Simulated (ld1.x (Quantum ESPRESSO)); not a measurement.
Scattering properties, PAW potential for Mg (Z = 12)

* Element: magnesium (Mg)
* Generator: ld1.x (Quantum ESPRESSO) 7.5
* Type: PAW
* Functional: PBEsol
* Relativity: scalar-relativistic
* Frozen core: [He]
* Valence charge: 10
* Reference configuration: 2s2 2p6 3s2 3p0
* Partial waves: 2s (bound): rcut 0.95, rcutus 1.25 bohr; 3s (bound): rcut 0.95, rcutus 1.25 bohr; 2p (bound): rcut 1.30, rcutus 1.55 bohr; 3p (bound, empty): rcut 1.30, rcutus 1.55 bohr
* Local potential: all-electron potential smoothed inside 1.20 bohr (lloc = -1)
* Core correction: a·sin(br)/r model core, default radius (ld1.x builds one for every PAW set, though the input has nlcc=.false.)
* Augmentation charge: BESSEL, radius 0.85 bohr

The phase is arctan(r·u′/u) with u = r·R(r), unwrapped; energies in Ry, scanned from -8 to 5 Ry. A pole is an energy at which the radial function vanishes at the test radius. The pseudo phase is shifted by a multiple of π to meet the all-electron one at the reference energy, and phase errors are pseudo minus all-electron; the curves can meet again beyond the range given. Levels narrower than the energy grid can be missing from the lists of poles.

```csv
channel,radius (bohr),reference energy (Ry),"poles, all-electron","poles, pseudo",unbroken range about the reference energy with phases within 0.05 rad,phase error 1 Ry above the reference energy (rad)
s,1.71,-0.34,-5.68,-5.68,the whole range,-0.002
p,1.71,-0.10,-3.20,-3.20,below 2.4,-0.002
```

Phases in the s channel:

```csv
E (Ry),all-electron,pseudo
-8.00,1.321,1.321
-7.76,1.312,1.312
-7.52,1.302,1.302
-7.28,1.289,1.288
-7.04,1.271,1.271
-6.80,1.245,1.245
-6.56,1.201,1.200
-6.32,1.101,1.100
-6.08,0.623,0.622
-5.84,-1.333,-1.333
-5.60,-1.626,-1.626
-5.36,-1.707,-1.707
-5.12,-1.747,-1.747
-4.88,-1.773,-1.773
-4.64,-1.793,-1.793
-4.40,-1.809,-1.810
-4.16,-1.824,-1.824
-3.92,-1.838,-1.838
-3.68,-1.851,-1.852
-3.44,-1.865,-1.866
-3.20,-1.880,-1.880
-2.96,-1.895,-1.895
-2.72,-1.911,-1.911
-2.48,-1.928,-1.928
-2.24,-1.947,-1.948
-2.00,-1.968,-1.969
-1.76,-1.992,-1.992
-1.52,-2.019,-2.019
-1.28,-2.050,-2.050
-1.04,-2.086,-2.086
-0.80,-2.128,-2.128
-0.56,-2.178,-2.178
-0.32,-2.239,-2.239
-0.08,-2.313,-2.313
0.16,-2.406,-2.406
0.40,-2.522,-2.523
0.64,-2.668,-2.670
0.88,-2.848,-2.852
1.12,-3.061,-3.067
1.36,-3.293,-3.301
1.60,-3.522,-3.533
1.84,-3.726,-3.739
2.08,-3.897,-3.911
2.32,-4.035,-4.049
2.56,-4.144,-4.158
2.80,-4.232,-4.246
3.04,-4.302,-4.316
3.28,-4.360,-4.374
3.52,-4.408,-4.423
3.76,-4.449,-4.463
4.00,-4.483,-4.498
4.24,-4.513,-4.529
4.48,-4.539,-4.555
4.72,-4.562,-4.579
4.96,-4.582,-4.601
```

Run time: the run behind this needed 0.99 s on one thread (processor not recorded).
